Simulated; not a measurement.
Calculated with an electronic-structure code (gas phase, PBE0-D4/def2-TZVP geometries, no zero-point term in ΔE). CBS: MP2 limit from def2 TZ/QZ plus the TZ coupled-cluster correction, frozen cores. DFT in def2-TZVPP. For Ga outer-core shells are correlated without core-valence functions, which leaves a few kJ/mol of doubt a bond. Scalar relativity is left out up to krypton. Each species was taken in one conformer, which may not be the lowest.

`FB1CS1` + `C[CH2][GaH][CH3]` → `[CH3][GaH][B]1CS1` + `CCF`  (formal exchange of groups at a B–F bond)

(1) Is it downhill or uphill in electronic energy at CCSD(T)/CBS, and by how much? (An estimate is asked.)

(2) What do these levels give: PBE-D4, ωB97X-V, ωB97M-V, PBE0, r2SCAN0, RPA@PBE/def2-TZVPP, HF/def2-SVP, CCSD/def2-SVP, SCS-MP2/def2-TZVPP, CCSD(T)/def2-TZVPP, SCS-MP2/def2-QZVPP, HF/CBS(def2)? (Best estimate.)

Largest T1 diagnostic among the species: 0.015.

Results:

(1) The calculation gave: Uphill: ΔE = +1.59 eV.

(2) The calculation gave: PBE-D4 1.51, ωB97X-V 1.54, ωB97M-V 1.61, PBE0 1.52, r2SCAN0 1.59, RPA@PBE/def2-TZVPP 1.50, HF/def2-SVP 1.59, CCSD/def2-SVP 1.65, SCS-MP2/def2-TZVPP 1.62, CCSD(T)/def2-TZVPP 1.58, SCS-MP2/def2-QZVPP 1.63, HF/CBS(def2) 1.56 eV.

From BLYP to BHLYP (50 % exact exchange), in def2-TZVPP and without D4, ΔE moves by +0.05 eV. Leaving LDA and LC-ωPBE aside and taking each functional with its dispersion term where it has one, the values spread over 0.10 eV, from PBE-D4 to ωB97M-V. LDA lies +0.08 eV from PBE without D4. At CCSD(T), def2-SVP lies +0.05 eV from the extrapolated value and def2-TZVPP −0.01 eV.

Wall times of runs on species here (6 to 13 atoms): PBE-D4/def2-TZVPP single point (4 runs), 1.6 to 2.6 s each; CCSD(T)/def2-SVP single point (4 runs), 0.85 to 7 s each; MP2/def2-QZVPP single point (4 runs), 10 to 34 s each; PBE0-D4/def2-TZVP vibrational analysis (4 runs), 30 s to 2.6 min each. They ran on 2 to 4 threads of Arm Neoverse V1 or Intel Xeon Platinum 8581C (where recorded). Some hosts were shared, and the program was a development build.
